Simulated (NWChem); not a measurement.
```csv
,SMILES,formula,geometry optimised at
A,[OH][Pb][Cl],"PbHOCl, singlet",PBE0/def2-SVP
B,[CH3][AlH][CH3],C2H7Al,PBE0/def2-SVP
C,CBC,C2H7B,PBE0/def2-SVP
D,[OH][Ge][Cl],"GeHOCl, singlet",PBE0/def2-SVP
```

Question: Rank by lowest singlet excitation energy, lowest first, as NWChem gives it at B3LYP/def2-SVPD, TDA; def2 core potentials past Kr. Flexible species stand in one conformer each, which need not be the lowest.

Answer: A (3.80 eV), D (4.37 eV), B (5.35 eV), C (6.10 eV)
